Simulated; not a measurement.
One change: `CCSB(O)O` becomes `C[SiH2]SB(O)O`.

PBE0-D4/def2-TZVP geometries, multiplicity 1. Each molecule was computed in one conformer, which needn't be the lowest.

| property | `CCSB(O)O` |
| --- | --- |
| size of the dipole moment (PBE/def2-TZVPP) / D | 0.47 |
| HOMO–LUMO gap (B3LYP/def2-TZVPP) / eV | 7.02 |
| HOMO energy (PBE0/def2-TZVPP) / eV | -6.96 |
| LUMO energy (PBE0/def2-TZVPP) / eV | 0.62 |
| HOMO–LUMO gap (PBE0/def2-TZVPP) / eV | 7.58 |
| LUMO energy (PBE/def2-TZVPP) / eV | -0.32 |

Task: What does the change do to each property? (Best estimate.)

Result: the program gave:
| property | `C[SiH2]SB(O)O` | shift |
| --- | --- | --- |
| size of the dipole moment (PBE/def2-TZVPP) / D | 1.29 | 0.82 |
| HOMO–LUMO gap (B3LYP/def2-TZVPP) / eV | 7.25 | 0.23 |
| HOMO energy (PBE0/def2-TZVPP) / eV | -7.39 | -0.43 |
| LUMO energy (PBE0/def2-TZVPP) / eV | 0.42 | -0.20 |
| HOMO–LUMO gap (PBE0/def2-TZVPP) / eV | 7.81 | 0.23 |
| LUMO energy (PBE/def2-TZVPP) / eV | -0.45 | -0.13 |

With PBE0 the HOMO falls by 0.43 eV and the LUMO falls by 0.20 eV, so the gap widens by about 0.23 eV. PBE moves the HOMO by -0.44 eV and ωB97M-V by -0.40 eV. Dipoles are sizes alone; their direction can turn.

B3LYP here is the variant with VWN-RPA as its local correlation; programs differ in this.

Positive LUMOs are unbound, so they and the gaps depend on the basis.

Wall times of runs on species here (13 atoms): PBE0-D4/def2-TZVPP single point (2 runs), 3.9 to 7.5 s each; wB97M-V/def2-TZVPP single point (2 runs), 7.5 to 8 s each; PBE0-D4/def2-TZVP relaxation (2 runs), 29 to 35 s each. They ran on one NVIDIA H100 GPU, with 2 threads of AMD EPYC 7R13. The hosts and some GPUs were shared with other jobs. The program was a development build.
